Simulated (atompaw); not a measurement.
PBEsol PAW (atompaw) dataset for barium (Ba), scalar-relativistic all-electron reference.

Input for atompaw 4.2.0.5:

```
Ba 56
GGA-PBESOL scalarrelativistic loggrid 2001 logderivrange -5 5 251
6 6 5 0 0 0
6 0 0
6 1 0
5 2 0
0 0 0
c
c
c
c
v
v
c
c
c
v
v
c
c
v
2
3.00 2.25 2.40 2.45
n
n
y
3.2
n
modrrkj vanderbiltortho besselshape
bessel
2.80
3.00
3.00
2.60
3.00
3.00
PWSCFOUT
UPFDX 0.0125d0 UPFXMIN -7.d0 UPFZMESH 56.d0
END
```

Command:

```bash
atompaw < Ba.input > Ba.log
```

The program printed (summary file):

```
Completed calculations for Ba (AE)

 Exchange-correlation type: GGA, Perdew-Burke-Ernzerhof modified (PBEsol)

 Radial integration grid is logarithmic
 r0 =   1.1975110E-04 h =   6.7060616E-03   n =      2001 rmax =   8.0000000E+01

 Scalar relativistic calculation

 AEatom converged in  24 iterations
   nz     =  56.00
   delta  =       7.679681028928E-15

 All Electron Orbital energies:
  n  l      occupancy      energy
  1  0      2.0000000E+00 -2.7382184E+03
  2  0      2.0000000E+00 -4.3360184E+02
  3  0      2.0000000E+00 -9.2238188E+01
  4  0      2.0000000E+00 -1.8822166E+01
  5  0      2.0000000E+00 -3.3830590E+00
  6  0      0.0000000E+00 -8.9693651E-01
  2  1      6.0000000E+00 -3.8896402E+02
  3  1      6.0000000E+00 -7.7930026E+01
  4  1      6.0000000E+00 -1.4205515E+01
  5  1      6.0000000E+00 -2.2730054E+00
  6  1      0.0000000E+00 -6.5080381E-01
  3  2      1.0000000E+01 -5.7137611E+01
  4  2      1.0000000E+01 -7.5037246E+00
  5  2      0.0000000E+00 -9.4468565E-01

 Total energy
   Total                    :   -16263.60112443781873

 ---
 Completed calculations for Ba (SC)

 Exchange-correlation type: GGA, Perdew-Burke-Ernzerhof modified (PBEsol)

 Radial integration grid is logarithmic
 r0 =   1.1975110E-04 h =   6.7060616E-03   n =      2001 rmax =   8.0000000E+01

 Scalar relativistic calculation

 SCatom converged in   4 iterations
   nz     =  56.00
   delta  =       5.058101625626E-17

 Valence Electron Orbital energies:
  n  l      occupancy      energy
   5  0      2.0000000E+00 -3.3830590E+00
   6  0      0.0000000E+00 -8.9693651E-01
   5  1      6.0000000E+00 -2.2730054E+00
   6  1      0.0000000E+00 -6.5080381E-01
   5  2      0.0000000E+00 -9.4468565E-01

 Total energy
   Total                    :   -16263.60112441057026
   Valence                  :     -428.45991035801381

 PAW parameters:
       lmax =            2
         rc =    3.0123612551233894
        irc =         1512
   rc_shape =    2.2577083718106872
    rc_vloc =    2.4143120007413521
    rc_core =    2.4633778885355948
   Vloc: truncated form - Vps(r)=A.sin(qr)/r for r<rc
   Projector type: modified RKKJ projectors + Vanderbilt ortho.
   Bessel compensation charge shape zeroed at   2.2577E+00

 Number of basis functions     6
 No.   n  nodes  l      Energy         Cp coeff         Occ
  1    5    4    0   -0.3383059E+01  0.3518417E+01  0.2000000E+01
  2    6    5    0   -0.8969365E+00 -0.6782786E+01  0.0000000E+00
  3    5    3    1   -0.2273005E+01  0.5563786E+01  0.6000000E+01
  4    6    4    1   -0.6508038E+00  0.6270636E+02  0.0000000E+00
  5    5    2    2   -0.9446856E+00 -0.5221816E+01  0.0000000E+00
  6  999    3    2    0.3200000E+01 -0.4397737E+01  0.0000000E+00

 Eigenvalues of overlap operator (in the basis of projectors):
    1        5.63343170E-01
    2        6.29562643E-01
    3        1.91515034E+00
    4        2.56401428E+00
    5        1.00665806E+01
    6        1.61584562E+01

 Orbital leakage outside PAW augmentation regions
   orb  is_core?  %out_of_sphere
   1 0    T           0.00
   2 0    T          -0.00
   3 0    T           0.00
   4 0    T           0.00
   5 0    F           1.66
   6 0    F          79.07
   2 1    T           0.00
   3 1    T           0.00
   4 1    T           0.00
   5 1    F           5.85
   6 1    F          89.94
   3 2    T           0.00
   4 2    T           0.00
   5 2    F          36.10

 Summary of PAW energies
   Total valence energy     :   -428.45987560376915
   Smooth energy            :     32.19381294135238
   One center               :   -460.65368854512155
   Smooth kinetic           :      8.88188947128439
   Vloc energy              :      9.76836098749224
   Smooth exch-corr         :     -5.51068392999085
   One-center xc            :   -382.41624811172665
```

The run took about 2.6 s on one core of a shared server CPU.
